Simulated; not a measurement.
Values are calculated unless marked as measured or tabulated.
Neutral hassium, 108 electrons, occupied as [Rn] 5f13 6d7 7s2 (not the ground configuration).

Code: a radial shooting solver on a logarithmic mesh with Libxc functionals. Model: scalar-relativistic Kohn-Sham, PBEsol, spin-polarised, spherical densities, finite nucleus; open shells are filled with parallel spins first (spin-orbit coupling, left out, can overturn this in heavy ions); Fermi nuclear charge, rms radius 5.97 fm (estimated from 0.836 A^(1/3) + 0.57 fm).

Energy parts (eV):
part                       energy
total                 -1156870.84
kinetic                1485563.33
electron-nucleus      -3041969.53
Hartree                 416584.62
exchange-correlation    -17049.26

Orbitals (lengths in bohr, moments of r in powers of bohr; r(max) is where P^2 peaks):
| orbital | occ. | eigenvalue (eV) | r(max) |
|---|---|---|---|
| 1s down | 1 | -174078.1 | 0.005806 |
| 1s up | 1 | -174078.1 | 0.005806 |
| 2s up | 1 | -34814.00 | 0.03684 |
| 2s down | 1 | -34813.90 | 0.03684 |
| 2p up | 3 | -26832.38 | 0.03347 |
| 2p down | 3 | -26832.29 | 0.03347 |
| 3s up | 1 | -9235.204 | 0.1060 |
| 3s down | 1 | -9234.942 | 0.1060 |
| 3p up | 3 | -7093.162 | 0.1133 |
| 3p down | 3 | -7092.877 | 0.1133 |
| 3d up | 5 | -5687.294 | 0.09360 |
| 3d down | 5 | -5687.029 | 0.09360 |
| 4s up | 1 | -2582.363 | 0.2348 |
| 4s down | 1 | -2582.138 | 0.2348 |
| 4p up | 3 | -1887.908 | 0.2598 |
| 4p down | 3 | -1887.710 | 0.2598 |
| 4d up | 5 | -1352.513 | 0.2624 |
| 4d down | 5 | -1352.286 | 0.2624 |
| 4f up | 7 | -840.1493 | 0.2219 |
| 4f down | 7 | -839.8507 | 0.2219 |
| 5s up | 1 | -645.8516 | 0.4705 |
| 5s down | 1 | -645.0705 | 0.4704 |
| 5p up | 3 | -416.9627 | 0.5344 |
| 5p down | 3 | -416.0682 | 0.5343 |
| 5d up | 5 | -225.3452 | 0.5897 |
| 5d down | 5 | -224.3982 | 0.5896 |
| 6s up | 1 | -109.2275 | 0.9481 |
| 6s down | 1 | -107.9858 | 0.9472 |
| 6p up | 3 | -50.4576 | 1.150 |
| 5f up | 7 | -49.1054 | 0.6663 |
| 6p down | 3 | -48.8590 | 1.147 |
| 5f down | 6 | -48.0304 | 0.6660 |
| 7s up | 1 | -8.4345 | 2.291 |
| 7s down | 1 | -7.2393 | 2.333 |
| 6d up | 5 | -6.7387 | 1.552 |
| 6d down | 2 | -5.0888 | 1.552 |

The highest occupied level is 6d down at -5.089 eV. The electron density at the nucleus is 2.816e+07 e/bohr^3 (large components only). The spin density at the nucleus is 8.13 e/bohr^3 (1s -0.36, 2s -7.95, 3s -11.83, 4s 14.58, 5s -32.76, 6s -51.49, 7s 97.94).

The run behind this took 0.36 s (wall time) on one thread (processor not recorded).
